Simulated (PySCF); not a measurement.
Constitutional and geometric isomers with formula C5H6. All species are isolated molecules in the gas phase. One relaxed conformer stands for each flexible species; it need not be the lowest. Strings in code marks are SMILES.

The numbers are results of PBE-D3(BJ)/def2-TZVP // B3LYP-D3(BJ)/def2-TZVP (PySCF 2.14.0), not measurements. 

A: `C1=CCC=C1`
B: `C#CC1CC1`
C: `C1C(C=C)C=1` (C–C–C–C torsion 150°)
D: `CC1=CC=C1`
E: `C=C=CC=C`
F: `C=C=C=CC`

Which member has the lowest HOMO–LUMO gap?

D (2.01 eV); next is F (3.55 eV).
